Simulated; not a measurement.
Bh V, 103 electrons, occupied as [Hg] 5f14 6p4 6d3 7s2 (not the ground configuration).

Calculated with a radial shooting solver on a logarithmic mesh with Libxc functionals: Dirac Kohn-Sham, LDA (Slater exchange, Perdew-Zunger correlation), spin-unpolarised, spherical densities, finite nucleus; open shells are shared between the two j in proportion to 2j + 1; Fermi nuclear charge, rms radius 5.97 fm (estimated from 0.836 A^(1/3) + 0.57 fm).

Energy parts (hartree):
part                        energy
total                  -41765.6270
kinetic                 56799.8430
electron-nucleus      -112886.8274
Hartree                 14939.8147
exchange-correlation     -618.4573

Orbitals (lengths in bohr, moments of r in powers of bohr; r(max) is where P^2 peaks; r(90%) holds 90 % of the orbital's charge):
| orbital | occ. | eigenvalue (hartree) | r(max) | r(90%) | <1/r> | <r> |
|---|---|---|---|---|---|---|
| 1s1/2 | 2 | -6217.338 | 0.005951 | 0.0202 | 166.0 | 0.01071 |
| 2s1/2 | 2 | -1237.174 | 0.03782 | 0.0707 | 43.75 | 0.04397 |
| 2p1/2 | 2 | -1202.987 | 0.02539 | 0.0600 | 44.09 | 0.03456 |
| 2p3/2 | 4 | -894.9670 | 0.03653 | 0.0767 | 27.21 | 0.04706 |
| 3s1/2 | 2 | -328.3275 | 0.1081 | 0.172 | 15.52 | 0.1158 |
| 3p1/2 | 2 | -311.8234 | 0.09878 | 0.164 | 15.51 | 0.1075 |
| 3p3/2 | 4 | -238.1441 | 0.1205 | 0.195 | 11.02 | 0.1298 |
| 3d3/2 | 4 | -212.1205 | 0.09140 | 0.173 | 10.92 | 0.1109 |
| 3d5/2 | 6 | -198.8083 | 0.09685 | 0.181 | 10.19 | 0.1171 |
| 4s1/2 | 2 | -92.44892 | 0.2394 | 0.357 | 6.635 | 0.2488 |
| 4p1/2 | 2 | -84.51188 | 0.2338 | 0.355 | 6.549 | 0.2447 |
| 4p3/2 | 4 | -63.90751 | 0.2741 | 0.413 | 5.010 | 0.2862 |
| 4d3/2 | 4 | -51.44334 | 0.2602 | 0.411 | 4.844 | 0.2782 |
| 4d5/2 | 6 | -47.95818 | 0.2709 | 0.426 | 4.582 | 0.2895 |
| 4f5/2 | 6 | -31.53809 | 0.2228 | 0.412 | 4.362 | 0.2696 |
| 4f7/2 | 8 | -30.53313 | 0.2274 | 0.419 | 4.264 | 0.2750 |
| 5s1/2 | 2 | -24.14514 | 0.4802 | 0.700 | 3.054 | 0.4970 |
| 5p1/2 | 2 | -20.69537 | 0.4863 | 0.720 | 2.948 | 0.5074 |
| 5p3/2 | 4 | -14.99667 | 0.5640 | 0.839 | 2.348 | 0.5918 |
| 5d3/2 | 4 | -9.95333 | 0.5881 | 0.916 | 2.138 | 0.6338 |
| 5d5/2 | 6 | -9.12734 | 0.6112 | 0.955 | 2.030 | 0.6606 |
| 5f5/2 | 6 | -3.33061 | 0.6796 | 1.24 | 1.613 | 0.8091 |
| 5f7/2 | 8 | -3.17664 | 0.6935 | 1.27 | 1.571 | 0.8289 |
| 6s1/2 | 2 | -5.46355 | 0.9739 | 1.47 | 1.324 | 1.043 |
| 6p1/2 | 1.33333 | -4.29827 | 1.031 | 1.60 | 1.215 | 1.122 |
| 6p3/2 | 2.66667 | -3.19838 | 1.223 | 1.91 | 0.9731 | 1.341 |
| 6d3/2 | 1.2 | -1.83519 | 1.475 | 2.45 | 0.7591 | 1.685 |
| 6d5/2 | 1.8 | -1.73231 | 1.545 | 2.56 | 0.7210 | 1.764 |
| 7s1/2 | 2 | -1.65092 | 2.125 | 3.19 | 0.5691 | 2.276 |

The highest occupied level is 7s1/2 at -44.924 eV. The density falls to 0.001 e/bohr^3 at r = 3.74 bohr. Summed over all electrons, <r^2> = 52.90 bohr^2, which gives a Langevin (diamagnetic) susceptibility term of -41.9 x 10^-6 cm^3/mol. The electron density at the nucleus is 2.234e+07 e/bohr^3.

The run behind this needed 0.22 s on one thread (processor not recorded).
